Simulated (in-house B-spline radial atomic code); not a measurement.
The fermium ion Fm⁷⁺: [Xe] 4f14 5d10 5f8 6s2 (6p1/2)1 (6p3/2)4 (with a hole in an inner shell)

Method: Dirac-Hartree-Fock, average of the jj configuration, Fermi nucleus of rms radius 5.88517 fm. Calculated with a radial B-spline atomic code at the basis-set limit.

Screening seen three ways: the hydrogenic charge with the same mean radius, Z_r = [3n² - l(l+1)]/(2<r>), the one with the same energy, Z_e = n√(-2ε), and Slater's rules. Values are occupation-weighted means over j. An effective charge above Z reflects the relativistic contraction of the inner shells.

```csv
shell,electrons,ε (eV),<r> (bohr),Z_r,Z_e,Slater
1s,2,-143140,0.01201,124.95,102.57,99.70
2s,2,-27915,0.04946,121.30,90.59,95.85
2p,6,-23078,0.04713,106.09,82.37,95.85
3s,2,-7404.3,0.1293,104.41,69.98,88.75
3p,6,-6049.5,0.1344,93.01,63.26,88.75
3d,10,-4766.2,0.1248,84.17,56.15,78.85
4s,2,-2104.2,0.279,86.03,49.74,72.25
4p,6,-1650.1,0.3011,76.40,44.05,72.25
4d,10,-1168.2,0.314,66.88,37.06,60.85
4f,14,-716.67,0.3045,59.11,29.03,49.45
5s,2,-583.89,0.5698,65.82,32.75,42.35
5p,6,-433.17,0.6376,57.25,28.21,42.35
5d,10,-263.66,0.7366,46.84,22.01,28.85
6s,2,-167.72,1.194,45.23,21.07,15.80
6p,5,-121.19,1.417,37.39,17.91,15.80
5f,8,-115.72,0.9469,33.27,14.58,19.55
```

The least bound orbital is 5f7/2 at -114.8 eV, while the most diffuse is 6p3/2 (<r> = 1.453 bohr against 0.9554 bohr): energy order and size order differ.

For the 1s electron the small component carries 15.5 % of the norm, the zero-frequency Breit interaction raises the level by 687.6 eV, self-energy by 496.5 eV, and vacuum polarisation lowers it by 141.1 eV.

Timing: the calculation behind this took 2.4 s of wall time on one thread (processor not recorded).
